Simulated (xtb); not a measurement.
AlF₄, charge -1, triplet, at a GFN2-xTB geometry of the parent state (such geometries of metal compounds can be far from the true shape) (a higher spin typed on purpose: for a closed-shell molecule this is an excited state); GFN0-xTB (xtb).

Input for xtb:
```
$ xtb mol.xyz --gfn 0 --chrg -1 --uhf 2 --json

# file mol.xyz
5

Al    -0.00000000     0.00000000    -0.00000000
F      1.58679882    -0.29963334    -0.47610446
F      0.00001338     0.79617763     1.48340395
F     -0.75975736     0.96255905    -1.15353150
F     -0.82705485    -1.45910335     0.14623202
```

**Question.** Write the output that xtb gives for this input, abridged.

**Answer.** 
```
   ID    Z sym.   atoms
    1   13 Al     1
    2    9 F      2-5

           -------------------------------------------------
          |                Calculation Setup                |
           -------------------------------------------------

           -------------------------------------------------
          |                 G F N 0 - x T B                 |
           -------------------------------------------------

          ...................................................
          :                      SETUP                      :
          :.................................................:
          :  # basis functions                  26          :
          :  # atomic orbitals                  25          :
          :  # shells                           11          :
          :  # electrons                        32          :
          :  electronic temp.          300.0000000     K    :
          :  accuracy                    1.0000000          :
          :  -> integral cutoff          0.2500000E+02      :
          :  -> integral neglect         0.1000000E-07      :
          ...................................................

         :::::::::::::::::::::::::::::::::::::::::::::::::::::
         ::                     SUMMARY                     ::
         :::::::::::::::::::::::::::::::::::::::::::::::::::::
         :: total energy             -18.140719314505 Eh    ::
         :: gradient norm              0.036347333301 Eh/a0 ::
         :: HOMO-LUMO gap              0.000000006062 eV    ::
         ::.................................................::
         :: H0 energy                -16.892978285601 Eh    ::
         :: repulsion energy           0.052906419615 Eh    ::
         :: electrostat energy        -1.299692294507 Eh    ::
         :: -> Gsolv                   0.000000000000 Eh    ::
         ::    -> Gsasa                0.000000000000 Eh    ::
         ::    -> Gshift               0.000000000000 Eh    ::
         :: dispersion energy         -0.000955154012 Eh    ::
         :: short-range corr.          0.000000000000 Eh    ::
         :: add. restraining           0.000000000000 Eh    ::
         :: total charge              -1.000000000000 e     ::
         :::::::::::::::::::::::::::::::::::::::::::::::::::::

           -------------------------------------------------
          |                Property Printout                |
[...]
        18        0.3333           -0.0901928              -2.4543 (LUMO)
        19        0.3333           -0.0901928              -2.4543
        20                         -0.0541857              -1.4745
        21                         -0.0541857              -1.4745
        22                          0.0503962               1.3713
        23                          0.8744426              23.7948
        24                          0.8744426              23.7948
        25                          0.8744427              23.7948
      -------------------------------------------------------------
                  HL-Gap            0.0000000 Eh            0.0000 eV
             Fermi-level            0.0000000 Eh            0.0000 eV

     #   Z          covCN         q      C6AA      α(0)
     1  13 Al       2.687     0.371   137.673    22.876
     2   9 F        0.672    -0.343    12.884     4.137
     3   9 F        0.672    -0.343    12.884     4.137
     4   9 F        0.672    -0.343    12.884     4.137
     5   9 F        0.672    -0.343    12.884     4.137

 Mol. C6AA /au·bohr⁶  :        637.834357
 Mol. C8AA /au·bohr⁸  :      28628.743679
 Mol. α(0) /au        :         39.422585

Wiberg/Mayer (AO) data.
largest (>0.10) Wiberg bond orders for each atom

 ---------------------------------------------------------------------------
     #   Z sym  total        # sym  WBO       # sym  WBO       # sym  WBO
 ---------------------------------------------------------------------------
     1  13 Al   3.094 --     3 F    0.773     2 F    0.773     4 F    0.773
                             5 F    0.773
     2   9 F    0.809 --     1 Al   0.773
     3   9 F    0.809 --     1 Al   0.773
     4   9 F    0.809 --     1 Al   0.773
     5   9 F    0.809 --     1 Al   0.773
 ---------------------------------------------------------------------------

Topologies differ in total number of bonds
Writing topology from bond orders to xtbtopo.mol

 dipole moment from electron density (au)
     X       Y       Z
  -0.0000  -0.0000   0.0000  total (Debye):    0.000

           -------------------------------------------------
          | TOTAL ENERGY              -18.140719314505 Eh   |
          | GRADIENT NORM               0.036347333301 Eh/α |
          | HOMO-LUMO GAP               0.000000006062 eV   |
           -------------------------------------------------

normal termination of xtb
```
